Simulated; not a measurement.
Reactions of `FC[SiH2][SiH3]`.

Gas-phase electronic energies from the program, PBE0-D4/def2-TZVP geometries. CBS: MP2 limit from def2 TZ/QZ plus the TZ coupled-cluster correction, frozen cores. This one scheme is used for every species. Functionals use def2-TZVPP. B3LYP here is the variant with VWN-RPA as its local correlation; programs differ in this. Open shells (•) are unrestricted, without spin–orbit coupling. One conformer a species, not always the lowest.

```csv
reaction,r2SCAN-D4 (kJ/mol),B3LYP-D4 (kJ/mol),MP2/CBS(def2) (kJ/mol),CCSD(T)/CBS(def2) (kJ/mol)
`FC[SiH2][SiH3]` + H₂ → `FC[SiH3]` + SiH₄,-12,-19,-18,-18
`FC[SiH2][SiH3]` + `O[Si](F)(Cl)O[SiH3]` → `FC[SiH3]` + `F[Si](Cl)(O[SiH3])O[SiH3]`,-97,-107,-112,-105
`FC[SiH2][SiH3]` + `COB[SiH3]` → `COB[SiH2][SiH3]` + `FC[SiH3]`,-7,-6,-8,-6
`FC[SiH2][SiH3]` + NH₃ → `N[SiH2]CF` + SiH₄,-43,-48,-54,-47
`FC[SiH2][SiH3]` + `[CH3][AlH][OH]` → `[CH3][AlH][O][SiH3]` + `FC[SiH3]`,-99,-106,-113,-106
`FC[SiH2][SiH3]` + CH₃OH → `CO[SiH2]CF` + SiH₄,-89,-95,-101,-93
`FC[SiH2][SiH3]` + `[OH][Al]([OH])[SiH3]` → `FC[SiH]([SiH3])[SiH3]` + `[OH][AlH][OH]`,0,0,-2,1
`FC[SiH2][SiH3]` → `[CH2]F`• + `[SiH2][SiH3]`•,314,327,359,347
`FC[SiH2][SiH3]` + `[CH3][AlH][NH][SiH2]Cl` → `[SiH3][SiH2]N[SiH2]Cl` + `[CH3][AlH][CH2]F`,66,61,63,63
`FC[SiH2][SiH3]` + H₂ → disilane + fluoromethane,-39,-43,-40,-43
```

Largest T1 diagnostic: 0.015, for `[SiH2][SiH3]`•.

Wall-clock times of runs on species here (2 to 14 atoms): PBE0-D4/def2-TZVPP single point (24 runs), 0.05 to 11 s each on 2 to 4 threads, plus one NVIDIA H100 GPU for 3 of the runs; PBE0-D4/def2-TZVP vibrational analysis (17 runs), 0.15 s to 6.3 min each on 2 to 4 threads. They ran on various AMD EPYC, Arm Neoverse and Intel Xeon processors (where recorded). Some hosts and some GPUs were shared, so the times are rough. The program was a development build.
